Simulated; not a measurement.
Born–Oppenheimer molecular dynamics of ClH5OSi2 (9 atoms, charge 0, multiplicity 1). It goes on from the last frame of an earlier run, with new velocities.

Level of theory: RKS PBE0/STO-3G.

- ensemble: NVE (Milne-controlled integrator)
- time step: 0.5 fs
- steps asked: 250
- starting velocities drawn for: 300 K
- seed: 234561

First frame:

```xyz
9
Properties=species:S:1:pos:R:3
Si 0.008 0.004 -0.128
Cl -0.588 -0.485 1.772
H 1.464 0.281 -0.114
O -0.675 1.413 -0.714
Si -2.388 1.427 -0.876
H -3.052 0.615 0.107
H -2.849 2.787 -0.802
H -2.869 1.053 -2.187
H -0.206 -1.188 -0.973
```

(1) What does the run give?

(2) What happens to the structure?

(3) How do temperature and energy run in time?

Answers

(1) The run went to its last step.

```json
{
  "steps done": "250",
  "time covered": "125 fs",
  "mean temperature over the second half": "252 K",
  "spread of the potential energy over the second half": "5.9 meV per atom",
  "mean potential energy of the second half above the start": "4.8 meV per atom"
}
```

The conserved energy stayed within 0.0046 meV per atom of its start (net change -0.0027 meV per atom), so the integration is sound. A run of 0.12 ps of so small a system gives no equilibrium averages. Limits of this set-up: minimal basis.

(2) The same pairs are bonded in the first frame and the last. Pairs count as bonded within 1.25 times the sum of covalent radii (0.12 Å more for H–H). Another seed would give other details.

(3) 
| time (fs) | T (K) | potential energy less start (eV) | conserved less start (meV/atom) |
| --- | --- | --- | --- |
| 0 | 300 | 0.000 | 0.00 |
| 6 | 268 | 0.029 | 0.00 |
| 12 | 207 | 0.084 | 0.00 |
| 18 | 286 | 0.013 | 0.00 |
| 24 | 252 | 0.043 | 0.00 |
| 30 | 116 | 0.167 | 0.00 |
| 36 | 323 | -0.021 | 0.00 |
| 42 | 346 | -0.041 | 0.00 |
| 48 | 157 | 0.129 | 0.00 |
| 54 | 196 | 0.094 | 0.00 |
| 60 | 274 | 0.024 | 0.00 |
| 66 | 284 | 0.014 | 0.00 |
| 72 | 218 | 0.074 | 0.00 |
| 78 | 267 | 0.030 | 0.00 |
| 84 | 216 | 0.076 | 0.00 |
| 90 | 163 | 0.124 | 0.00 |
| 96 | 358 | -0.053 | 0.00 |
| 102 | 303 | -0.002 | 0.00 |
| 108 | 180 | 0.108 | 0.00 |
| 114 | 212 | 0.080 | 0.00 |
| 120 | 310 | -0.009 | 0.00 |

The run took 6 min on 1 thread of Intel(R) Xeon(R) Platinum 8488C (Sapphire Rapids), with other jobs on the host, peak memory 0.11 GiB.
